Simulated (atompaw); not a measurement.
**How hard is this calcium PAW (atompaw) potential?**

* Element: Ca (Z = 20)
* Generator: atompaw 4.2.0.5
* Type: PAW
* Functional: LDA (PW92)
* Relativity: scalar-relativistic
* Frozen core: [Ne]
* Valence charge: 10
* Reference configuration: 3s2 3p6 3d0 4s2 4p0
* Partial waves: 3s (bound): rc 1.85 bohr; 4s (bound): rc 2.70 bohr; 3p (bound): rc 2.10 bohr; 4p (bound, empty): rc 2.70 bohr; 3d (bound, empty): rc 1.70 bohr; 3d channel at 0.5 Ry: rc 1.70 bohr
* Local potential: ultrasoft scheme with l = 3 at 0 Ry, radius 2.00 bohr
* Core correction: smooth core density matched at 2.35 bohr
* Augmentation charge: sinc compensation charge, radius 2.50 bohr; PAW radius 2.70 bohr; waves and projectors: custom rrkj gramschmidtortho

The pseudo-atom Hamiltonian at the reference potential is diagonalised in spherical Bessel functions j_l(qr) that vanish at 20 bohr, with q² up to the cutoff. All-electron valence levels (Ry): 3s -3.4421, 4s -0.2840, 3p -2.0569, 4p -0.1058, 3d -0.1568.

How do the lowest levels (Ry) of each channel move with the cutoff, and are there ghosts?

```tsv
cutoff (Ry)	s #1	s #2	p #1	p #2	p #3	d #1	d #2	f #1	f #2	Σ f·Δε (mRy)
8	-3.3315	-0.2839	-1.8056	-0.1056	0.0439	0.0073	0.0835	0.0982	0.2093	1729.1
12	-3.4331	-0.2840	-2.0287	-0.1057	0.0439	-0.0192	0.0677	0.0982	0.2093	187.3
18	-3.4418	-0.2840	-2.0562	-0.1057	0.0439	-0.0998	0.0506	0.0982	0.2092	4.7
21	-3.4418	-0.2840	-2.0565	-0.1057	0.0439	-0.1265	0.0479	0.0982	0.2092	3.1
30	-3.4420	-0.2841	-2.0568	-0.1057	0.0439	-0.1537	0.0458	0.0982	0.2092	0.7
40	-3.4421	-0.2841	-2.0569	-0.1057	0.0439	-0.1565	0.0456	0.0982	0.2092	0.3
400	-3.4421	-0.2841	-2.0569	-0.1057	0.0439	-0.1568	0.0456	0.0982	0.2092	0.0
```

Result: no extra level below or beside the all-electron valence levels (s, p, d, f tested); 10 mRy is reached at 18 Ry and 1 mRy at 30 Ry.

The cutoffs count occupied waves only; the empty 3d level needs 30 Ry at the loose tolerance.

The atompaw run behind this needed 6.3 s of wall time on one thread (processor not recorded).
